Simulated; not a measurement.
Kinetic energies: the exact non-interacting value of the Kohn-Sham orbitals and orbital-free approximations, as 100 (|E| - |E exact|)/|E exact|, negative where the magnitude is too small. Species: Re [Xe] 4f14 5d5 6s2; K [Ar] 4s1. All-electron calculation, non-relativistic Kohn-Sham, LDA (Slater exchange, Perdew-Wang correlation), spin-polarised, spherical densities, point nucleus. Program: a radial shooting solver on a logarithmic mesh with Libxc functionals. Every spin shell is full or empty, so the densities are truly spherical. Functionals are evaluated on that one density, not self-consistently.

functional,Re,K
exact (hartree),15774.7,597.177
Thomas-Fermi,-4.75,-7.00
TF + vW,+31.43,+50.38
LC94,-0.02,+0.10
APBEK,+0.01,+0.22
Perdew 92,-0.72,-0.61
LKT,+16.26,+28.39
PG1,+12.68,+22.82
DePristo-Kress,-0.23,+0.04

Run times: of two timed runs behind this, the shorter took 0.14 s of wall time and the longer 0.4 s, on one thread (processor not recorded).
